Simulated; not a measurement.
Isolated molecules relaxed with PBE0-D4/def2-TZVP; ΔE leaves out vibrations. CCSD(T)/CBS adds triple-zeta CCSD(T) − MP2 to the extrapolated MP2 energy (def2 sets, frozen cores). DFT in def2-TZVPP. B3LYP here is the variant with VWN-RPA as its local correlation; programs differ in this. Scalar relativity is left out up to krypton. One conformer a species, not always the lowest.

Reaction (redistribution): `[NH2][Zn][AlH][Cl]` + `O[SiH2]OCF` → `O[SiH2][AlH][Cl]` + `[NH2][Zn][O]CF`

`[NH2][Zn][AlH][Cl]`:

```xyz
7

N     0.140   -0.814   -2.053
Zn   -0.056   -0.113   -0.384
Al   -0.336    0.733    1.897
Cl    1.306    0.502    3.213
H    -0.486   -0.614   -2.817
H     1.019   -1.151   -2.412
H    -1.586    1.456    2.555
```

`O[SiH2]OCF`:

Z-matrix (Å, degrees):
```
Si
O 1 1.653
O 1 1.640 2 111.8
H 1 1.475 2 111.6 3 -117.3
H 1 1.480 2 103.2 3 120.7
C 2 1.373 1 125.6 3 56.3
H 3 0.958 1 118.2 2 71.4
F 6 1.376 2 110.5 1 68.0
H 6 1.092 2 108.5 1 -174.3
H 6 1.096 2 111.9 1 -51.0
```

`O[SiH2][AlH][Cl]`:

Cartesian coordinates in Å:
```
O -0.456 1.823 0.185
Si 0.370 0.688 -0.693
Al -0.032 -1.513 0.318
Cl -1.155 -1.311 2.101
H -0.844 1.524 1.010
H -0.094 0.756 -2.108
H 1.826 1.014 -0.715
H 0.385 -2.980 -0.098
```

`[NH2][Zn][O]CF`:

Z-matrix (Å, degrees):
```
C
F 1 1.428
O 1 1.343 2 109.0
H 1 1.098 2 104.8 3 -121.5
H 1 1.098 2 105.0 3 121.3
Zn 3 1.808 1 112.3 2 -2.5
N 6 1.812 3 171.4 1 149.2
H 7 1.011 6 115.9 3 73.6
H 7 1.011 6 114.7 3 -160.0
```

```csv
level,ΔE (kcal/mol),difference from CCSD(T)/CBS
PBE-D4,21.6,-1.6
r2SCAN-D4,23.0,-0.2
B3LYP-D4,24.6,1.4
ωB97X-V,23.0,-0.2
PBE,21.9,-1.3
PBE0,23.1,-0.1
HF/def2-TZVPP,27.4,4.2
MP2/def2-TZVPP,24.1,0.9
MP2/def2-QZVPP,24.0,0.8
HF/CBS(def2),27.0,3.8
CCSD(T)/CBS,23.2,0
```

Largest T1 diagnostic among the species: 0.015.

From PBE to PBE0 (25 % exact exchange), in def2-TZVPP and without D4, ΔE moves by +1.3 kcal/mol. In def2-TZVPP, CCSD(T) changes the Hartree–Fock value by −4.2 kcal/mol (the triples alone add −0.7 kcal/mol) and MP2 changes it by −3.3 kcal/mol.

CCSD(T)/CBS has its own doubt, a few kJ/mol, so smaller differences from it don't rank the levels.

Wall times of runs on species here (7 to 10 atoms): PBE-D4/def2-TZVPP single point (4 runs), 3.1 to 3.4 s each on 2 to 4 threads; B3LYP-D4/def2-TZVPP single point (4 runs), 6 to 7.5 s each on 2 to 4 threads; r2SCAN-D4/def2-TZVPP single point (4 runs), 6.5 to 7 s each on 2 to 4 threads; MP2/def2-QZVPP single point (2 runs), 21 to 27 s each on 2 to 4 threads; PBE0-D4/def2-TZVP relaxation (4 runs), 33 s to 2.8 min each on 2 to 4 threads, plus one NVIDIA H100 GPU for one of the runs; CCSD(T)/def2-TZVPP single point (2 runs), 75 s to 3.5 min each on 2 to 4 threads. They ran on various AMD EPYC and Arm Neoverse processors. The hosts and some GPUs were shared, and the program was a development build.
